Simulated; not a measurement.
Kinetic energies: the exact non-interacting value of the Kohn-Sham orbitals and orbital-free approximations, in hartree. Species: Eu [Xe] 4f7 6s2; Mo [Kr] 4d5 5s1; He+ 1s1; Mt4+ [Rn] 5f14 6d5. Calculated with a radial shooting solver on a logarithmic mesh with Libxc functionals: non-relativistic Kohn-Sham, PBE, spin-polarised, spherical densities, point nucleus. Every spin shell is full or empty, so the densities are truly spherical. Functionals are evaluated on that one density, not self-consistently.

| functional | Eu | Mo | He+ | Mt4+ |
|---|---|---|---|---|
| exact | 10423.3 | 3975.27 | 1.98786 | 38379.8 |
| Thomas-Fermi | 9900.5 | 3753.8 | 1.8167 | 36781 |
| TF + vW | 13913 | 5504.6 | 3.8046 | 49022 |
| TF + vW/5 | 10703 | 4104.0 | 2.2143 | 39229 |
| LC94 | 10422 | 3978.4 | 2.0282 | 38397 |
| APBEK | 10426 | 3981.0 | 2.0254 | 38401 |
| revAPBEK | 10443 | 3988.8 | 2.0431 | 38446 |
| Perdew 92 | 10347 | 3948.7 | 2.0381 | 38144 |
| Thakkar | 10348 | 3955.4 | 2.0324 | 38053 |
| LKT | 12245 | 4792.0 | 3.2248 | 43823 |
| DePristo-Kress | 10402 | 3973.0 | 2.0384 | 38305 |
| Ernzerhof | 10372 | 3960.7 | 2.1130 | 38210 |

Time and hardware: 4 timed runs behind this took 0.09 to 0.45 s of wall time each, on one thread (processor not recorded).
